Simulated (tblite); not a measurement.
Species: C₅H₇NOSi.
Z-matrix (Å and degrees, GFN2-xTB geometry), rows numbered from 1:
```
O 
C   1  1.2027
N   2  1.3553  1  127.02
C   3  1.3981  2  127.18  1     0.36
C   4  1.3443  3  126.90  2    -0.19
Si  5  1.8774  4  109.18  3   179.58
C   6  1.8917  5   89.20  4     0.35
C   7  1.3343  6  109.26  5    -0.26
H   2  1.1090  1  122.26  3  -179.96
H   3  1.0107  2  117.62  1   179.95
H   5  1.0739  4  121.88  3    -0.14
H   6  1.4635  5  114.16  4  -113.68
H   6  1.4632  5  114.45  4   114.77
H   7  1.0767  6  128.62  5   179.87
H   8  1.0831  4  119.29  3     0.27
```

Computed values, GFN2-xTB/tblite, gas phase, harmonic and unscaled. Against measured fundamentals such values can be off by several per cent, at times by over 20. Modes of hydrogen on silicon can be 10 to 20 % off. One conformer, not necessarily the lowest.

Harmonic wavenumbers (cm⁻¹): 57.6, 145.2, 164.4, 242.1, 312.8, 333.5, 432.9, 477.5, 497.4, 554.5, 573.3, 581.4, 617.2, 736.7, 752.3, 773.5, 781.2, 785.5, 843.3, 908.5, 918.2, 933.2, 1093.0, 1116.3, 1197.6, 1207.9, 1317.7, 1400.5, 1415.7, 1569.7, 1619.8, 1764.3, 2250.4, 2254.6, 2742.0, 3031.0, 3103.7, 3146.4, 3415.1.

A = 4103, B = 1094, C = 872.9 MHz; mass 125.030 u (most abundant isotopes); point group Cs, symmetry number 1.

Problem. Zero-point energy?

Solution. Half the sum of the wavenumbers: 23034 cm⁻¹ = 275.55 kJ/mol.

Problem. What is S at 200 K and 1 bar for an ideal gas of classical rigid rotors and harmonic oscillators?

Solution. Translation 160.78, rotation 115.50, vibration 50.17: S = 326.5 J/(mol K).

Problem. And Cp and H(200 K) − H(0)?

Solution. Cp = 101.46 J/(mol K), of which vibrations give 68.21 (their classical limit is 39 R = 324.3); H(200 K) − H(0) = 12.57 kJ/mol without the zero-point energy, 5.92 from vibrations.

Problem. What must be added to the electronic energy to get the Gibbs energy at 200 K and 1 bar?

Solution. ZPE + [H(200 K) − H(0)] − T·S = 275.55 + 12.57 − 65.29 = 222.83 kJ/mol.

Problem. Blend soft modes into free rotors: weight 1/[1 + (100 cm⁻¹/ν̃)⁴] for the oscillator and the rest for a rotor with moment μB/(μ + B), μ = h/(8π²ν), B = 10⁻⁴⁴ kg m². What vibrational entropy results?

Solution. 47.67 J/(mol K) in place of 50.17, which changes −T·S at 200 K by +0.50 kJ/mol.

Problem. How do the functions run with temperature in this model?

Solution. 
```
T (K)  S (J/(mol K))  Cp (J/(mol K))  H − H(0) (kJ/mol)  G − H(0) (kJ/mol)  ln q(vib)
  100          272.2            61.1               4.50             -22.71       0.86
  300          375.6           142.9              24.83             -87.85       4.37
  500          464.5           205.6              60.15            -172.07       8.50
  800          574.2           260.2             130.86            -328.52      14.62
 1000          634.9           282.7             185.28            -449.57      18.40
```

q(vib) and H(0) count from the zero-point level.

Problem. Which modes carry the vibrational entropy at 200 K?

Solution. 57.6 cm⁻¹: 15.70; 145.2 cm⁻¹: 8.32; 164.4 cm⁻¹: 7.39; 242.1 cm⁻¹: 4.68; 312.8 cm⁻¹: 3.13; 333.5 cm⁻¹: 2.78 J/(mol K); the other 33 give 8.18 together.

Hindered rotation and anharmonicity are outside this model. Other conformers, if any are populated, would add a mixing term that is left out.

Time and hardware: the GFN2-xTB harmonic vibrations run behind this (15 atoms in its input) took 1.8 s on one thread of AMD EPYC. The host was shared with other jobs, which can slow a run.
